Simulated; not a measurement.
C₁₁H₂₀O₃Ti⁺, that is TiCp(OEt)3 with one electron fewer. The state is a doublet with charge 1. Geometry PBE-D4/def2-SVP, that of the neutral singlet; atoms count from 1.

| atom | x (Å) | y (Å) | z (Å) |
| --- | --- | --- | --- |
| Ti1 | 0.118 | -0.439 | -0.168 |
| C2 | 0.488 | -2.187 | -1.785 |
| C3 | -0.234 | -1.143 | -2.430 |
| C4 | -1.523 | -1.058 | -1.820 |
| C5 | -1.590 | -2.039 | -0.793 |
| C6 | -0.340 | -2.731 | -0.766 |
| H7 | 1.529 | -2.467 | -1.987 |
| H8 | 0.144 | -0.504 | -3.238 |
| H9 | -2.314 | -0.343 | -2.080 |
| H10 | -2.437 | -2.207 | -0.115 |
| H11 | -0.059 | -3.528 | -0.065 |
| O12 | 1.907 | -0.126 | -0.398 |
| C13 | 2.776 | 0.507 | 0.514 |
| C14 | 2.746 | 2.027 | 0.375 |
| H15 | 2.507 | 0.219 | 1.560 |
| H16 | 3.811 | 0.129 | 0.332 |
| H17 | 3.463 | 2.501 | 1.077 |
| H18 | 3.018 | 2.330 | -0.658 |
| H19 | 1.731 | 2.414 | 0.592 |
| O20 | 0.002 | -0.912 | 1.569 |
| C21 | -0.485 | -1.744 | 2.579 |
| C22 | -1.721 | -1.148 | 3.248 |
| H23 | -0.726 | -2.755 | 2.166 |
| H24 | 0.319 | -1.900 | 3.337 |
| H25 | -2.082 | -1.804 | 4.066 |
| H26 | -1.490 | -0.151 | 3.672 |
| H27 | -2.541 | -1.023 | 2.512 |
| O28 | -0.643 | 1.204 | -0.189 |
| C29 | -1.309 | 2.227 | -0.868 |
| C30 | -0.465 | 2.831 | -1.989 |
| H31 | -2.274 | 1.844 | -1.287 |
| H32 | -1.586 | 3.021 | -0.132 |
| H33 | -1.011 | 3.655 | -2.492 |
| H34 | 0.488 | 3.235 | -1.589 |
| H35 | -0.215 | 2.063 | -2.750 |

Single mean-field runs in def2-TZVP are fitted with def2-universal-jkfit.

(1) Estimate the Mulliken populations of the heavy atoms from the PBE0/def2-TZVP orbitals of the program.

(2) Where does the spin sit?

(3) And the Mayer bond orders between heavy atoms (over 0.3)?

Results:

(1) 
```csv
atom,charge (e),spin (α − β),d electrons
Ti1,1.02,-0.13,2.30
C2,-0.05,0.29,–
C3,-0.13,-0.05,–
C4,-0.09,0.18,–
C5,-0.05,0.19,–
C6,-0.15,-0.04,–
O12,-0.38,0.33,–
C13,-0.04,0.00,–
C14,-0.40,0.03,–
O20,-0.48,0.01,–
C21,-0.08,0.00,–
C22,-0.35,0.00,–
O28,-0.46,0.14,–
C29,-0.08,0.00,–
C30,-0.35,0.00,–
```
Mulliken values depend strongly on the basis.

(2) Summed by element: Ti -0.13, C 0.60, H 0.05, O 0.48, of 1 unpaired in all. Largest on single atoms: O12 0.33, C2 0.29, C5 0.19.

(3) Ti1–C3 0.30 (2.39 Å); Ti1–O12 0.93 (1.83 Å); Ti1–O20 1.10 (1.80 Å); Ti1–O28 0.99 (1.81 Å); C2–C3 1.21 (1.42 Å); C2–C6 1.23 (1.42 Å); C3–C4 1.31 (1.43 Å); C4–C5 1.15 (1.42 Å); C5–C6 1.33 (1.43 Å); O12–C13 0.93 (1.41 Å); C13–C14 1.00 (1.53 Å); O20–C21 0.95 (1.40 Å); C21–C22 1.02 (1.53 Å); O28–C29 0.94 (1.40 Å); C29–C30 1.01 (1.53 Å).
